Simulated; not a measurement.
Results of a calculation; reference values are marked as such.
All-electron atom: Am LXXIX in [Ne] 3s2 3p5. Code: a radial shooting solver on a logarithmic mesh with Libxc functionals. Model: scalar-relativistic Kohn-Sham, LDA (Slater exchange, VWN5 correlation), spin-polarised, spherical densities, finite nucleus; open shells are filled with parallel spins first (spin-orbit coupling, left out, can overturn this in heavy ions); Fermi nuclear charge, rms radius 5.9048 fm.

Normalised radial functions P(r) = r R(r), r in bohr:

| r | 2p down | 3p down |
|---|---|---|
| 0.0008095 | 0.0321 | 0.0186 |
| 0.001005 | 0.0453 | 0.0262 |
| 0.001247 | 0.0637 | 0.0369 |
| 0.001535 | 0.0886 | 0.0512 |
| 0.001905 | 0.1245 | 0.0720 |
| 0.002365 | 0.1747 | 0.1009 |
| 0.002935 | 0.2445 | 0.1410 |
| 0.003613 | 0.3367 | 0.1939 |
| 0.004485 | 0.4670 | 0.2684 |
| 0.005566 | 0.6433 | 0.3686 |
| 0.006853 | 0.8678 | 0.4953 |
| 0.008505 | 1.1700 | 0.6636 |
| 0.01056 | 1.5523 | 0.8726 |
| 0.013 | 1.9989 | 1.1091 |
| 0.01613 | 2.5334 | 1.3772 |
| 0.02002 | 3.1073 | 1.6354 |
| 0.02484 | 3.6575 | 1.8256 |
| 0.03059 | 4.0769 | 1.8650 |
| 0.03796 | 4.2875 | 1.6578 |
| 0.04712 | 4.1679 | 1.1096 |
| 0.05801 | 3.7001 | 0.2373 |
| 0.072 | 2.9066 | -0.9238 |
| 0.08936 | 1.9690 | -2.0804 |
| 0.11 | 1.1386 | -2.8436 |
| 0.1365 | 0.5167 | -2.9805 |
| 0.1695 | 0.1775 | -2.4324 |
| 0.2103 | 0.0432 | -1.5232 |
| 0.259 | 0.0074 | -0.7286 |
| 0.3214 | 0.0007 | -0.2377 |
| 0.3989 | 0.0000 | -0.0501 |

2p down: eigenvalue -26427 eV, 0 radial nodes, <r> = 0.0508 bohr, 90 % of the charge inside 0.0830 bohr. 3p down: eigenvalue -10898.0 eV, 1 radial node at r = 0.0608 bohr, <r> = 0.135 bohr, 90 % of the charge inside 0.201 bohr.

Run time: the run behind this took 0.12 s of wall time on one thread (processor not recorded).
